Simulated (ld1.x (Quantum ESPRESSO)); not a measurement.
Pseudopotential generation for protactinium (Pa): PAW, PBE, scalar-relativistic.

ld1.x (Quantum ESPRESSO) 7.5 input, shortened:

```
&input
   title='Pa', zed=91., rel=1, dft='PBE', iswitch=3,
   config='[Rn] 5f2 6d1 7s2 7p0'
 /
 &inputp
   pseudotype=3, lpaw=.true., tm=.true., lloc=-1, rcloc=1.05,
   nlcc=.true., new_core_ps=.true., rcore=0.78,
   which_augfun='GAUSS', rmatch_augfun=0.80
 /
8
6S  1  0   2.00   0.00  1.90  2.45  0.0
7S  2  0   2.00   0.00  1.90  2.45  0.0
6P  2  1   6.00   0.00  3.25  3.90  0.0
7P  3  1   0.00   0.00  3.25  3.90  0.0
6D  3  2   1.00   0.00  2.15  2.75  0.0
6D  3  2   0.00   0.75  2.15  2.75  0.0
5F  4  3   2.00   0.00  1.10  1.25  0.0
5F  4  3   0.00   1.45  1.10  1.25  0.0
 &test
   configts(1)='5f2 6s2 6p6 6d1 7s2 7p0'
 /
```

All-electron outer shells of the reference configuration (PBE, scalar-relativistic, ld1.x):

| shell | level (eV) | outermost node (bohr) | outermost maximum (bohr) |
| --- | --- | --- | --- |
| 5p | -196.92 | 0.41 | 0.71 |
| 5d | -93.11 | 0.43 | 0.82 |
| 6s | -45.67 | 0.80 | 1.39 |
| 6p | -22.40 | 0.91 | 1.65 |
| 7s | -4.16 | 1.79 | 3.54 |
| 6d | -2.37 | 1.10 | 2.46 |
| 5f | -2.35 | 0.45 | 1.11 |
| 7p | -1.16 | 2.27 | 5.02 |

(1) Does the potential have ghost states?

(2) Is the overlap operator S = 1 + Σ q|β⟩⟨β| positive definite (Bessel basis up to 400 Ry)?

## Answers

(1) Ghost states, extra bound levels that the all-electron valence spectrum of the same l lacks: d at -70.7 eV, s at -41.8 eV (p not tested). A true bound ghost makes a file unfit for plane-wave use.

(2) No: its lowest eigenvalue is -1.713, in the p channel, so the generalised eigenproblem breaks down once the basis is large enough.

Test run stopped at test 1 of 7 (negative rho).

Its overlap operator is not positive definite in a basis up to 400 Ry (lowest eigenvalue p -1.71), so the file is unfit for use: the generalised eigenproblem breaks down once the basis is large enough, and its test numbers describe a broken file.

The calculation behind this took 1.6 s of wall time on one thread (processor not recorded).
